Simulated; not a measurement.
Results of a calculation; reference values are marked as such.
The hafnium ion Hf+, 71 electrons, occupied as [Xe] 4f14 5d1 6s1.5 5f0.5 (fractional occupations, a model configuration). Code: a radial shooting solver on a logarithmic mesh with Libxc functionals. Model: scalar-relativistic Kohn-Sham, PBE, spin-unpolarised, spherical densities, finite nucleus; Fermi nuclear charge, rms radius 5.347 fm.

Normalised radial functions P(r) = r R(r), r in bohr:

```
   r/bohr * 4d, o 5d, + 5f (the largest magnitude, 1.51, reaches the edge; | marks zero, & curves that meet)
 0.004532                             &
 0.005361                             &
 0.006342                             &
 0.007502                             &
 0.008946                             &
  0.01058                             &
  0.01252                             &
  0.01481                             &
  0.01766                             &*
  0.02089                             &*
  0.02471                             &*
  0.02923                             & *
  0.03458                             +o *
  0.04123                             +o  *
  0.04877                             +o    *
   0.0577                             + o     *
  0.06825                             + o       *
  0.08138                             +  o        *
  0.09627                             +  o          *
   0.1139                             +   o           *
   0.1347                             +   o          *
   0.1606                             +  o         *
     0.19                             + o     *
   0.2248                             &
   0.2659                     *     o +
   0.3171            *            o   +
   0.3751     *                  o    +
   0.4437  *                     o    +
   0.5249   *                     o   +
   0.6259      *                     o+
   0.7404            *                + o
   0.8758                 *           +     o
    1.036                      *      +        o
    1.226                         *   +           o
    1.461                            *+            o
    1.729                            &|            o
    2.045                            +*           o
    2.419                            +*          o
    2.885                           + *       o
    3.412                           + *     o
    4.037                          +  *   o
    4.775                         +   * o
    5.694                        +    *o
    6.736                        +    *o
    7.968                       +     &
    9.426                       +     &
    11.24                       +     &
     13.3                         +   &
    15.73                          +  &
     18.6                            +&
    22.19                            +&
    26.24                             &
    31.04                             &
```

4d: eigenvalue -218.58 eV, 1 radial node at r = 0.227 bohr, <r> = 0.535 bohr, 90 % of the charge inside 0.804 bohr. 5d: eigenvalue -12.939 eV, 2 radial nodes at r = 0.220, 0.665 bohr, <r> = 2.11 bohr, 90 % of the charge inside 3.30 bohr. 5f: eigenvalue -2.065 eV, 1 radial node at r = 1.06 bohr, <r> = 9.66 bohr, 90 % of the charge inside 14.1 bohr.

Run time: the calculation behind this took 0.21 s (wall time) on one thread (processor not recorded).
